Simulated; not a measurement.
Task: Coulomb parameter of the 4d shell of the silver ion Ag+ in the model configuration [Kr] 4d9 5p1, as a second difference U = [E(n + 1) + E(n - 1) - 2 E(n)] / (1)^2 with all orbitals relaxed. "Bare": the charge of the atom changes with n. "Screened": the 5p shell takes up the change at fixed total charge, which measures U(4d,4d) + U(5p,5p) - 2 U(4d,5p). Method: scalar-relativistic Kohn-Sham, PBE, spin-unpolarised, spherical densities, finite nucleus; Fermi nuclear charge, rms radius 4.5454 fm; computed with a radial shooting solver on a logarithmic mesh with Libxc functionals. Estimate both.

Result: U(bare) = 12.511 eV, U(screened by 5p) = 3.461 eV, against the Slater integral F0(4d,4d) = 18.716 eV with frozen orbitals.

Run times: 5 timed runs behind this took 0.11 to 0.14 s of wall time each (median 0.13 s), on one thread (processor not recorded).
